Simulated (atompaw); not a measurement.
Building the PAW (atompaw) potential for W (PBEsol, scalar-relativistic).

atompaw 4.2.0.5 input, output lines left out:

```
W 74
GGA-PBESOL scalarrelativistic loggrid 2001 logderivrange -2 5 176
6 6 5 4 0 0
6 1 0
5 2 4
0 0 0
c
c
c
c
c
v
c
c
c
c
v
c
c
v
c
2
3.00 2.20 2.90 2.10
y
1.5
n
y
2.35
n
y
0.65
n
custom polynom2 7 10 vanderbiltortho sinc
bessel
2.30
3.00
3.00
3.00
3.00
3.00
```

(1) Does the generator finish with these settings?

Results:

(1) No. atompaw 4.2.0.5 stopped with "atompaw: The overlap operator has at least one negative eigenvalue!": the overlap operator built from these waves and projectors is not positive definite.

Timing: the atompaw run behind this lasted 13 s of wall time on one thread (processor not recorded).
